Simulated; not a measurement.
The numbers below are computed, except where a source is named.
All-electron atom: neutral barium in [Kr] 4d10 5s2 5p5.75 6s2 7s0.25 (fractional occupations, a model configuration). Level of theory: Dirac Kohn-Sham, LDA (Slater exchange, Perdew-Wang correlation), spin-unpolarised, spherical densities, point nucleus; open shells fill j = l - 1/2 first (a radial shooting solver on a logarithmic mesh with Libxc functionals).

Normalised radial functions P(r) = r R(r) (large component), r in bohr:

| r | 4d3/2 | 5p1/2 | 5p3/2 |
|---|---|---|---|
| 0.001061 | 0.0000 | 0.0017 | 0.0004 |
| 0.001771 | 0.0000 | 0.0033 | 0.0012 |
| 0.002955 | 0.0001 | 0.0066 | 0.0031 |
| 0.004931 | 0.0005 | 0.0136 | 0.0080 |
| 0.008228 | 0.0018 | 0.0288 | 0.0198 |
| 0.01373 | 0.0067 | 0.0596 | 0.0462 |
| 0.02291 | 0.0245 | 0.1135 | 0.0963 |
| 0.03823 | 0.0825 | 0.1797 | 0.1648 |
| 0.06379 | 0.2370 | 0.1859 | 0.1880 |
| 0.1064 | 0.5185 | 0.0055 | 0.0345 |
| 0.1776 | 0.6922 | -0.2699 | -0.2464 |
| 0.2963 | 0.1679 | -0.0978 | -0.1334 |
| 0.4945 | -0.9297 | 0.4194 | 0.3874 |
| 0.8251 | -1.1584 | 0.0213 | 0.0876 |
| 1.377 | -0.4548 | -0.7922 | -0.7385 |
| 2.297 | -0.0523 | -0.6272 | -0.6572 |
| 3.834 | -0.0011 | -0.1420 | -0.1681 |
| 6.397 | 0.0000 | -0.0073 | -0.0103 |
| 10.67 | 0.0000 | 0.0000 | -0.0001 |
| 17.81 | 0.0000 | 0.0000 | 0.0000 |
| 29.72 | 0.0000 | 0.0000 | 0.0000 |

4d3/2: eigenvalue -93.106 eV, 1 radial node at r = 0.322 bohr, <r> = 0.795 bohr, 90 % of the charge inside 1.20 bohr. 5p1/2: eigenvalue -21.945 eV, 3 radial nodes at r = 0.107, 0.325, 0.835 bohr, <r> = 1.85 bohr, 90 % of the charge inside 2.71 bohr. 5p3/2: eigenvalue -19.790 eV, 3 radial nodes at r = 0.113, 0.338, 0.868 bohr, <r> = 1.93 bohr, 90 % of the charge inside 2.84 bohr.

The calculation behind this needed 0.19 s on one thread of Arm Neoverse N1. The host was shared with other jobs, which can slow a run.
